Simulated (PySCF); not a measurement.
Spectra and structures to be paired. Computed with TDDFT wB97X-D/def2-SVPD, vertical, gas phase, core orbitals frozen in the response in PySCF. Geometries: PBE0-D3(BJ)/def2-SVP; one conformer of each isolated species. Triplets are in the Tamm–Dancoff approximation. Relativistic effects are left out although some hold elements past zinc. Ions are computed without counter-ions or solvent.

A. `[H][Si]([H])(C)OCC`
B. `CS(C)(=O)=O`
C. `FC[c+]1cc1`
D. `COC[SiH2]C`
E. `[CH3][Ga]([CH3])([CH3])<-[SH2]`

Lowest singlet levels (six at most, fewer where fewer were computed) with oscillator strengths:

1. 166 nm (f 0.005); 156 nm (f 0.017); 149 nm (f 0.061); 148 nm (f 0.030); 142 nm (f 0.081); 141 nm (f 0.052); T1 7.22 eV
2. 194 nm (f 0.038); 191 nm (f 0.030); 190 nm (f 0.010); 186 nm (f 0.001); 184 nm (f 0.007); 183 nm (f 0.003); T1 6.09 eV
3. 174 nm (f 0.000); 172 nm (f 0.002); 170 nm (f 0.136); 165 nm (f 0.001); 163 nm (f 0.008); 162 nm (f 0.010); T1 6.48 eV
4. 168 nm (f 0.025); 153 nm (f 0.016); 151 nm (f 0.042); 148 nm (f 0.008); 146 nm (f 0.039); 144 nm (f 0.017)
5. 158 nm (f 0.015); 151 nm (f 0.020); 144 nm (f 0.000); 144 nm (f 0.060); 138 nm (f 0.028); 136 nm (f 0.007); T1 7.66 eV

Question: Which spectrum belongs to which structure?

Answer: 1 = A, 2 = E, 3 = C, 4 = D, 5 = B.
- A: S1 at 7.45 eV, HOMO→LUMO+1 (72%), HOMO→LUMO+3 (10%), HOMO→LUMO (9%); Löwdin shares by element: HOMO oxygen 49%, carbon 12% or more, silicon 12%, hydrogen 7% or more (atoms not listed hold the other 21%); LUMO silicon 38%, carbon 15% or more, hydrogen 12% or more (atoms not listed hold the other 36%); HOMO -9.79 and LUMO 2.29 eV.
- B: S1 at 7.86 eV, HOMO→LUMO (73%), HOMO→LUMO+4 (18%); Löwdin shares by element: HOMO oxygen 58%, sulfur 13%, carbon 12% or more (atoms not listed hold the other 17%); LUMO sulfur 36%, carbon 20%, hydrogen 8% or more (atoms not listed hold the other 36%); HOMO -10.38 and LUMO 1.66 eV; point group C2v, 1 of its 6 listed states under f = 0.0005.
- C: S1 at 7.12 eV, HOMO-1→LUMO (62%), HOMO-4→LUMO (24%); Löwdin shares by element: HOMO fluorine 50%, carbon 21% or more, hydrogen 18% or more; LUMO carbon 90% or more, hydrogen 6% or more; HOMO -17.28 and LUMO -5.62 eV; point group Cs, 1 of its 6 listed states under f = 0.0005.
- D: S1 at 7.36 eV, HOMO→LUMO (71%), HOMO→LUMO+4 (10%), HOMO→LUMO+1 (8%); Löwdin shares by element: HOMO oxygen 58%, carbon 21% or more, hydrogen 5% or more (atoms not listed hold the other 16%); LUMO carbon 33%, silicon 25% (atoms not listed hold the other 42%); HOMO -9.51 and LUMO 2.26 eV.
- E: S1 at 6.40 eV, HOMO→LUMO (74%), HOMO→LUMO+2 (14%); Löwdin shares by element: HOMO (one of a set within 0.03 eV) carbon 58%, gallium 20% (atoms not listed hold the other 22%); LUMO sulfur 37%, gallium 26%, hydrogen 20% or more (atoms not listed hold the other 17%); HOMO -8.96 and LUMO 1.12 eV.
A and D have S1 within 0.10 eV of each other; their strongest listed levels stand at 8.73 eV (f 0.081) and 8.23 eV (f 0.042).

Time and hardware: 5 timed runs behind this (TDDFT wB97X-D/def2-SVPD; inputs of 9 to 16 atoms) took 34 to 61 s of wall time each (median 53 s), on one thread of various AMD EPYC and Intel Xeon processors (where recorded). Some hosts were shared, so the times are rough.
